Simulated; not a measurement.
Zn IV, 27 electrons, occupied as [Ar] 3d9 (the NIST ground configuration). All-electron calculation, Dirac Kohn-Sham, Wu-Cohen GGA, spin-unpolarised, spherical densities, finite nucleus; open shells fill j = l - 1/2 first; Fermi nuclear charge, rms radius 3.9283 fm. Program: a radial shooting solver on a logarithmic mesh with Libxc functionals.

Unscreened Slater integrals over Kohn-Sham orbitals (cm^-1). Large and small components are both included. Empty in this configuration: 4s1/2.

| integral | value |
|---|---|
| F0(3d5/2,3d5/2) | 247460 |
| F2(3d5/2,3d5/2) | 114620 |
| F4(3d5/2,3d5/2) | 71326 |
| F0(3d5/2,3d3/2) | 248190 |
| F2(3d5/2,3d3/2) | 114950 |
| G2(3d5/2,3d3/2) | 114810 |
| G4(3d5/2,3d3/2) | 71449 |
| F0(3d5/2,3p3/2) | 261600 |
| F2(3d5/2,3p3/2) | 123560 |
| G1(3d5/2,3p3/2) | 152210 |
| G3(3d5/2,3p3/2) | 92586 |
| F0(3d5/2,3p1/2) | 263420 |
| G3(3d5/2,3p1/2) | 93222 |
| F0(3d5/2,4s1/2) | 123390 |
| G2(3d5/2,4s1/2) | 14254 |
| F0(3d3/2,3d3/2) | 248920 |
| F2(3d3/2,3d3/2) | 115290 |
| F0(3d3/2,3p3/2) | 262410 |
| F2(3d3/2,3p3/2) | 123920 |
| G1(3d3/2,3p3/2) | 152520 |
| G3(3d3/2,3p3/2) | 92795 |
| F0(3d3/2,3p1/2) | 264240 |
| G1(3d3/2,3p1/2) | 153940 |
| F0(3d3/2,4s1/2) | 123480 |
| G2(3d3/2,4s1/2) | 14092 |
| F0(3p3/2,3p3/2) | 279430 |
| F2(3p3/2,3p3/2) | 139460 |
| F0(3p3/2,3p1/2) | 281470 |
| G2(3p3/2,3p1/2) | 140290 |
| F0(3p3/2,4s1/2) | 125450 |
| G1(3p3/2,4s1/2) | 8756.7 |
| F0(3p1/2,3p1/2) | 283560 |
| F0(3p1/2,4s1/2) | 125640 |
| G1(3p1/2,4s1/2) | 8650.0 |
| F0(4s1/2,4s1/2) | 98333 |

Timing: the run behind this needed 0.14 s of wall time on one thread (processor not recorded).
